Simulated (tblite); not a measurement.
Compound: C4H5O3S (doublet state).
Atom-mapped SMILES: `[CH2:1]=[CH:2][C:3]([CH:4]=[O:5])[SH:6](=[O:7])=[O:8]` (hydrogens: H9, H10 on C1; H11 on C2; H12 on C4; H13 on S6)

Geometry (GFN2-xTB, Å), atoms numbered from 1 in this order:
```xyz
13
C4H5O3S angstrom
C      1.8642    0.6685    0.4229
C      1.1865   -0.4402    0.0269
C     -0.1961   -0.4631   -0.1572
C     -0.9501   -1.6050   -0.5706
O     -2.1576   -1.6076   -0.7201
S     -1.1403    1.0335    0.1412
O     -0.7633    2.0241   -0.8251
O     -1.0545    1.3701    1.5328
H      1.3464    1.5930    0.6107
H      2.9318    0.6502    0.5593
H      1.7272   -1.3631   -0.1595
H     -0.3536   -2.5197   -0.7540
H     -2.4448    0.6598   -0.1251
```

Level: GFN2-xTB in tblite, geometry and Hessian alike; calculated harmonic values, unscaled, isolated species. This tight-binding method is rough: wavenumbers can miss measured ones by several per cent, in bad cases by 10 to 20. Modes of hydrogen on sulfur can be 10 to 20 % off. One conformer, not necessarily the lowest. Open shells enter through the occupations alone, without spin polarisation, and single modes of such species can be off by tens of per cent.

Harmonic wavenumbers (cm⁻¹): 46.6, 94.4, 138.2, 161.6, 169.1, 185.6, 341.0, 354.6, 461.8, 470.6, 534.9, 584.5, 617.3, 848.0, 872.7, 916.4, 943.0, 974.4, 1001.1, 1104.1, 1202.2, 1244.1, 1254.2, 1312.1, 1361.2, 1420.4, 1499.1, 1645.5, 2137.7, 2767.9, 3020.8, 3112.2, 3155.8.

A = 2219, B = 1742, C = 1201 MHz; mass 132.996 u (most abundant isotopes); point group Cs, symmetry number 1; spin multiplicity 2.

Q: What is the zero-point energy?

A: Half the sum of the wavenumbers: 17977 cm⁻¹ = 51.40 kcal/mol.

Q: Give the ideal-gas entropy at 273.15 K and 1 bar in the rigid-rotor, harmonic-oscillator model (classical rotation).

A: Translation 40.16, rotation 28.37, vibration 22.87, spin (R ln 2) 1.38: S = 92.8 cal/(mol K).

Q: And Cp and H(273.15 K) − H(0)?

A: Cp = 30.84 cal/(mol K), of which vibrations give 22.90 (their classical limit is 33 R = 65.6); H(273.15 K) − H(0) = 5.48 kcal/mol without the zero-point energy, 3.31 from vibrations.

Q: Blend soft modes into free rotors: weight 1/[1 + (100 cm⁻¹/ν̃)⁴] for the oscillator and the rest for a rotor with moment μB/(μ + B), μ = h/(8π²ν), B = 10⁻⁴⁴ kg m². What vibrational entropy results?

A: 21.30 cal/(mol K) in place of 22.87, which changes −T·S at 273.15 K by +0.43 kcal/mol.

Q: How do the functions run with temperature in this model?

A: 
| T (K) | S (cal/(mol K)) | Cp (cal/(mol K)) | H − H(0) (kcal/mol) | G − H(0) (kcal/mol) | ln q(vib) |
| --- | --- | --- | --- | --- | --- |
| 100 | 69.3 | 17.7 | 1.24 | -5.68 | 1.44 |
| 200 | 84.0 | 25.5 | 3.42 | -13.39 | 3.76 |
| 300 | 95.8 | 32.7 | 6.33 | -22.39 | 6.01 |
| 500 | 115.4 | 44.6 | 14.14 | -43.58 | 10.26 |
| 800 | 139.0 | 55.4 | 29.31 | -81.89 | 16.04 |
| 1000 | 151.8 | 59.7 | 40.84 | -111.01 | 19.49 |

q(vib) and H(0) count from the zero-point level.

Q: What must be added to the electronic energy to get the Gibbs energy at 273.15 K and 1 bar?

A: ZPE + [H(273.15 K) − H(0)] − T·S = 51.40 + 5.48 − 25.34 = 31.54 kcal/mol.

Q: Which modes carry the vibrational entropy at 273.15 K?

A: 46.6 cm⁻¹: 4.78; 94.4 cm⁻¹: 3.40; 138.2 cm⁻¹: 2.66; 161.6 cm⁻¹: 2.37; 169.1 cm⁻¹: 2.28; 185.6 cm⁻¹: 2.11 cal/(mol K); the other 27 give 5.27 together.

Hindered rotation and anharmonicity are outside this model. Other conformers, if any are populated, would add a mixing term that is left out.

The run took 0.31 s on one thread, Arm Neoverse V2 (aarch64), shared host with 96 logical CPUs at a one-minute load of 30. The figure is for the frequency step alone.
